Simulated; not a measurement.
Someone meant to run CCSD/3-21G on C4H5 (SMILES C1=CC[CH-]1), charge -1, singlet, geometry from GFN2-xTB (a gas-phase anion, which may not be bound at this level).

The input:
Input:
```yaml
crystal:
  periodic: [false, false, false]
  atoms:
    - {symbol: C, position_ang: [-0.00335947, -0.71313637, 0.73014498]}
    - {symbol: C, position_ang: [0.05807930, 0.67991703, 0.79159473]}
    - {symbol: C, position_ang: [-0.05867858, -0.80712934, -0.66134835]}
    - {symbol: C, position_ang: [0.00338121, 0.71775244, -0.73487114]}
    - {symbol: H, position_ang: [-0.00697050, -1.47967539, 1.51496629]}
    - {symbol: H, position_ang: [-0.48704778, 1.36116449, 1.45853372]}
    - {symbol: H, position_ang: [0.48642934, -1.49244489, -1.32412223]}
    - {symbol: H, position_ang: [0.89376966, 1.13784104, -1.23176299]}
    - {symbol: H, position_ang: [-0.88271553, 1.20869220, -1.17073608]}
basis:
  gaussian:
    orbitals: 3-21G.json
total_charge: -1
magnetization: {spin_polarized: false}
correlation: {method: ccsd}
accuracy: tight
```
The basis file holds 3-21G in the JSON format of the Basis Set Exchange.

Output, abridged:

```
Error: YAML parse error: error: line 19 column 1: unknown variant `tight`, expected one of low, medium, high
  --> <input>:19:1
   |
17 | magnetization: {spin_polarized: false}
18 | correlation: {method: ccsd}
19 | accuracy: tight
   | ^ unknown variant `tight`, expected one of low, medium, high
```

What went wrong, and how is it mended?

accuracy has a value that isn't offered. The program stops before any SCF cycle: `Error: YAML parse error: error: line 19 column 1: unknown variant 'tight', expected one of low, medium, high`. Mend: low, medium or high.
```diff
 correlation: {method: ccsd}
-accuracy: tight
```
The mended run converges to -153.72087 Eh.
